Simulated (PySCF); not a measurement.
Ga(Cp) (C5H5Ga), SMILES [Ga+].c1cc[cH-]c1 (of its parts, which are bonded in the computed structure), neutral, multiplicity 1.

Geometry optimised at TPSSh-D3(BJ)/def2-SVP. The isomer is the one that the SMILES or the coordinates give; other isomers of the formula were not compared.

Calculation: ωB97X/def2-TZVP run with PySCF.

Symmetry labels are those of the subgroup Cs that the program uses (full group C5v).

**Question.** List the valence orbital energies around the gap with their symmetry. (The exact figures need the calculation; the answer reports its results.)

**Answer.** 
```csv
orbital,symmetry,energy (eV)
HOMO−7,A',-15.06
HOMO−6,A',-13.55
HOMO−5,A",-13.55
HOMO−4,A",-13.04
HOMO−3,A',-13.04
HOMO−2,A',-9.18
HOMO−1,A",-9.07
HOMO,A',-9.07
LUMO,A',1.63
LUMO+1,A",1.63
LUMO+2,A',2.66
LUMO+3,A',3.25
```
